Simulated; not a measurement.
Species: SiHSF₃, charge 0, singlet. SiHSF3 (SMILES F[Si](F)(F)S).
B3LYP-D3(BJ)/def2-TZVP minimum from the program:
```xyz
6

F     -0.8568     0.6838     1.3525
Si    -0.3220     0.1376    -0.0296
F     -0.3478     1.3643    -1.0241
F     -1.3264    -0.9575    -0.5583
S      1.5713    -0.7572     0.1197
H      2.1471     0.3743     0.5671
```
Charge 0, spin multiplicity 1.

Atomisation energy term by term, kcal/mol (programs: the program). Open shells are spin-unrestricted; no spin-orbit coupling. Cores are frozen in correlated methods. Rows without X2C or -DK are non-relativistic. CBS(X,Y): correlation extrapolated as X^-3, Hartree-Fock from the larger set (Q,5: extrapolated as (X+1)exp(-9√X)). A bracket is a step between two methods taken in the basis named. '+ core + X2C': CCSD(T) terms for core correlation (cc-pwCVTZ, 1s frozen past Ne) and scalar relativity (cc-pVTZ-DK). Where a partner has so few electrons that a lower coupled-cluster level is exact, that level stands in.

| term | basis | kcal/mol |
|---|---|---|
| Hartree-Fock | CBS(cc-pV(Q+d)Z,cc-pV(5+d)Z) | 436.46 |
| CCSD correlation | CBS(cc-pV(Q+d)Z,cc-pV(5+d)Z) | 148.69 |
| (T) | CBS(cc-pV(Q+d)Z,cc-pV(5+d)Z) | 12.00 |
| CCSDT(Q) - CCSD(T) | cc-pV(D+d)Z | 0.75 |
| core correlation | cc-pwCVTZ | 0.46 |
| scalar relativity | X2C, cc-pVTZ-DK | -1.91 |
| minus zero-point energy | B3LYP-D3(BJ)/def2-TZVP, harmonic | -11.92 |
| sum: D0 |  | 584.5 |
